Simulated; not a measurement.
Consider the formal exchange of groups at a Zn–S bond: `[ZnH][S][SiH2][TeH]` + `NC[SiH3]` → `N[CH]([SiH3])[ZnH]` + `S[SiH2][TeH]`.

Gas-phase electronic energies from the program, PBE0-D4/def2-TZVP geometries. CBS: MP2 limit from def2 TZ/QZ plus the TZ coupled-cluster correction, frozen cores. def2 core potentials past Kr. For Te outer-core shells are correlated without core-valence functions, which leaves a few kJ/mol of doubt a bond. Scalar relativity is left out up to krypton. One conformer a species, not always the lowest. Close contacts that the SMILES don't draw, and that count in the energies: Te···Zn 3.02 Å in `[ZnH][S][SiH2][TeH]`.

`[ZnH][S][SiH2][TeH]`:

Cartesian coordinates in Å:
```
Zn -1.742 -0.661 -0.480
S 0.206 -1.685 -0.887
Si 1.280 0.019 -0.330
Te -0.290 1.624 0.859
H -3.275 -0.507 -0.451
H 1.754 0.851 -1.466
H 2.422 -0.268 0.572
H -0.356 0.627 2.183
```

`NC[SiH3]`:

Z-matrix (Å, degrees):
```
C
Si 1 1.883
N 1 1.458 2 110.1
H 1 1.102 2 109.4 3 -127.3
H 1 1.095 2 107.0 3 118.1
H 2 1.489 1 110.0 3 174.3
H 2 1.490 1 109.4 3 55.2
H 2 1.485 1 111.0 3 -64.6
H 3 1.012 1 111.3 2 178.1
H 3 1.012 1 110.9 2 -62.8
```

`N[CH]([SiH3])[ZnH]`:

```xyz
11

N     1.294    0.699    0.703
C     0.128   -0.187    0.514
Si    0.096   -0.856   -1.228
Zn   -1.625    0.607    0.971
H     1.266    1.486    0.067
H     1.334    1.081    1.640
H     0.262   -1.070    1.153
H     1.327   -1.607   -1.603
H    -0.059    0.266   -2.201
H    -1.087   -1.754   -1.376
H    -2.935    1.333    1.360
```

`S[SiH2][TeH]`:

```xyz
7

S     1.234   -0.393   -1.720
Si    0.461   -0.231    0.260
Te   -1.138    1.682    0.371
H     0.027   -0.524   -2.295
H    -0.255   -1.451    0.709
H     1.669   -0.023    1.094
H    -1.999    0.941    1.580
```

| level | ΔE (kJ/mol) |
| --- | --- |
| SCS-MP2/def2-TZVPP | 154.4 |
| SCS-MP2/def2-QZVPP | 159.4 |

What does CCSD(T)/CBS give? (An estimate is asked.)

The calculation gave: +163.6 kJ/mol. The listed levels differ from it by -9.2, -4.2 kJ/mol.

Largest T1 diagnostic among the species: 0.014.

From PBE to PBE0 (25 % exact exchange), in def2-TZVPP and without D4, ΔE moves by +12.4 kJ/mol. In def2-TZVPP, CCSD(T) changes the Hartree–Fock value by −17.5 kJ/mol (the triples alone add −0.6 kJ/mol) and MP2 changes it by −15.1 kJ/mol. The D4 term adds +4.4 kJ/mol with B3LYP and +2.2 kJ/mol with PBE0; it sums over pairs of atoms, weighted by their polarisabilities, and B3LYP, whose exchange is more repulsive, gets the larger term.

CCSD(T)/CBS has its own doubt, a few kJ/mol and more with outer-core shells, so smaller differences from it don't rank the levels.

B3LYP here is the variant with VWN-RPA as its local correlation; programs differ in this.

Wall-clock times of runs on species here (7 to 11 atoms): PBE0-D4/def2-TZVPP single point (4 runs), 1.9 to 4 s each on 2 to 4 threads; MP2/def2-QZVPP single point (2 runs), 14 to 17 s each on 2 threads; PBE0-D4/def2-TZVP relaxation (4 runs), 18 to 58 s each on 2 to 4 threads; CCSD(T)/def2-TZVPP single point (2 runs), 38 to 85 s each on 2 threads; PBE0-D4/def2-TZVP vibrational analysis (3 runs), 81 s to 2.1 min each on 2 to 4 threads. They ran on various Arm Neoverse and Intel Xeon processors. The hosts were shared, so the times are rough. The program was a development build.
